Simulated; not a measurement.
C$_{2}$F$_{2}$N, doublet (typed; the unrestricted solution is spin-contaminated), at a GFN2-xTB geometry; the program with MP2/STO-3G.

This input is right and runs as meant.

The input:
Input:
```yaml
crystal:
  periodic: [false, false, false]
  atoms:
    - {symbol: C, position_ang: [0.00264829, -0.06828774, -0.33519194]}
    - {symbol: C, position_ang: [-0.00792577, 0.20437077, 1.00315867]}
    - {symbol: F, position_ang: [1.10369101, -0.18963354, -1.05085347]}
    - {symbol: F, position_ang: [-1.08703009, -0.23997814, -1.05790539]}
    - {symbol: N, position_ang: [-0.01689762, 0.43571527, 2.13871848]}
basis:
  gaussian:
    orbitals: STO-3G
magnetization: {spin_polarized: true, initial_magnetization: 1}
correlation: {method: mp2}
```

It converges to -324.73356 Eh.

Edit:
```diff
 correlation: {method: mp2}
+total_charge: 0.5
```

Question: Predict the outcome of the edited job.

Answer: The charge isn't a whole number. The program stops before any SCF cycle: `Error: invalid value for 'total_charge': a molecule in open space takes a whole number`.

Edit:
```diff
-    - {symbol: F, position_ang: [-1.08703009, -0.23997814, -1.05790539]}
+    - {symbol: F, position_ang: [-0.32425522, -0.11979486, -0.55200597]}
```

Question: What happens when this is run?

Answer: Two atoms were placed far too close. The run ends without an error, but with the wrong result: -309.59527 Eh against -324.73356 Eh for the correct input (15.14 Eh). Signs: <S^2> 0.84 in place of 1.03.

Edit:
```diff
 correlation: {method: mp2}
+scf:
+  occupations: {method: fixed}
```

Question: Predict the outcome of the edited job.

Answer: A plane-wave key was typed in a Gaussian-basis run. The program stops before any SCF cycle: `Error: invalid value for 'basis.gaussian': such a run doesn't read scf.occupations; remove what it names`.

Edit:
```diff
 crystal:
-  periodic: [false, false, false]
+  periodic: [true, true, true]
   atoms:
```

Question: What does the program do after this edit?

Answer: periodic was left true beside a Gaussian basis. The program stops before any SCF cycle: `Error: YAML parse error: error: line 2 column 3: crystal: missing field 'lattice' (a structure is typed as 'lattice' and 'atoms', a molecule's as 'atoms' in Å alone, or read from a run's directory, 'checkpoint')`.
